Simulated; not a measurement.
Input (B3LYP/def2-TZVPD):

Input:
```yaml
crystal:
  periodic: [false, false, false]
  atoms:
    - {symbol: C, position_ang: [2.54674528, -0.04705246, -0.31440095]}
    - {symbol: C, position_ang: [1.23358905, 0.72354807, -0.35065719]}
    - {symbol: C, position_ang: [0.00704482, -0.15042784, -0.03451589]}
    - {symbol: C, position_ang: [-1.33656223, 0.57477467, -0.22684733]}
    - {symbol: C, position_ang: [-2.54272515, -0.34165685, -0.06922994]}
    - {symbol: O, position_ang: [0.10159550, -0.77784999, 1.17432026]}
    - {symbol: H, position_ang: [2.56947949, -0.82205502, -1.08472218]}
    - {symbol: H, position_ang: [2.68177655, -0.53270224, 0.65195987]}
    - {symbol: H, position_ang: [3.39586080, 0.61641440, -0.48523186]}
    - {symbol: H, position_ang: [1.08481227, 1.18050080, -1.33257912]}
    - {symbol: H, position_ang: [1.25374579, 1.54141593, 0.37563504]}
    - {symbol: H, position_ang: [0.02274799, -1.01120513, -0.74287012]}
    - {symbol: H, position_ang: [-1.38106277, 1.38889983, 0.50255958]}
    - {symbol: H, position_ang: [-1.33613580, 1.04036403, -1.21595671]}
    - {symbol: H, position_ang: [-2.52774836, -0.83425599, 0.90291418]}
    - {symbol: H, position_ang: [-3.47500621, 0.21869373, -0.15424704]}
    - {symbol: H, position_ang: [-2.54978438, -1.11838401, -0.83811595]}
basis:
  gaussian:
    orbitals: def2-TZVPD
hamiltonian:
  xc: {name: B3LYP}
magnetization: {spin_polarized: true, initial_magnetization: 1}
output: {forces: true}
```

Output:

```
Functional definition: B3LYP
integrals: 0.30 GiB planned
1615 factors; their error is unknown
0.49 GiB of the device are held for the grids
2.06 GiB of device memory are held for the factors and their scratch space
mean field: 2.92 GiB planned
mean field evaluation 1: about -7398.4997 eV, gradient 5.6e1 eV
mean field evaluation 2: about -7390.2029 eV, gradient 6.8e1 eV
mean field evaluation 4: about -7413.1678 eV, gradient 2.2e0 eV
mean field evaluation 8: about -7413.1914 eV, gradient 6.0e-2 eV
mean field evaluation 16: about -7413.1405 eV, gradient 5.6e-4 eV
mean field evaluation 32: about -7413.1405 eV, gradient 1.2e-5 eV
mean field -7413.14052216 eV, -272.4278893824 hartree, gradient 1.2e-5 eV, S^2 0.754126; 1 other end points of the search recorded, 0 dependent functions left out
the calculation of the forces begins
reference -7413.14086942 eV, -272.4279021439 hartree; 25, 24 occupied and 299, 300 virtual orbitals, 1615 factors
Total energy: -7413.14086942 eV, -272.4279021439 hartree
Atom 0 at     2.546745    -0.047052    -0.314401 Å, force     0.022508    -0.000375    -0.003679 eV/Å
Atom 1 at     1.233589     0.723548    -0.350657 Å, force     0.020134     0.007194    -0.002377 eV/Å
Atom 2 at     0.007045    -0.150428    -0.034516 Å, force    -0.000744     0.009508    -0.004020 eV/Å
Atom 3 at    -1.336562     0.574775    -0.226847 Å, force    -0.020963     0.004815    -0.000397 eV/Å
Atom 4 at    -2.542725    -0.341657    -0.069230 Å, force    -0.022563    -0.002984    -0.001508 eV/Å
Atom 5 at     0.101596    -0.777850     1.174320 Å, force     0.002511    -0.021182     0.026665 eV/Å
Atom 6 at     2.569479    -0.822055    -1.084722 Å, force     0.012124    -0.005592    -0.005121 eV/Å
Atom 7 at     2.681777    -0.532702     0.651960 Å, force     0.018141    -0.003757     0.003193 eV/Å
Atom 8 at     3.395861     0.616414    -0.485232 Å, force     0.010862     0.001127    -0.001704 eV/Å
Atom 9 at     1.084812     1.180501    -1.332579 Å, force     0.004206     0.007607    -0.007455 eV/Å
Atom 10 at     1.253746     1.541416     0.375635 Å, force     0.007555     0.012517     0.003012 eV/Å
Atom 11 at     0.022748    -1.011205    -0.742870 Å, force     0.000665    -0.014569    -0.003704 eV/Å
Atom 12 at    -1.381063     1.388900     0.502560 Å, force    -0.008622     0.011581     0.003791 eV/Å
Atom 13 at    -1.336136     1.040364    -1.215957 Å, force    -0.005749     0.007031    -0.006976 eV/Å
Atom 14 at    -2.527748    -0.834256     0.902914 Å, force    -0.017198    -0.005802     0.004895 eV/Å
Atom 15 at    -3.475006     0.218694    -0.154247 Å, force    -0.011033    -0.000140    -0.000649 eV/Å
Atom 16 at    -2.549784    -1.118384    -0.838116 Å, force    -0.011834    -0.006979    -0.003967 eV/Å
Dipole moment:    -0.029351     0.198663    -0.370573 e Å
```
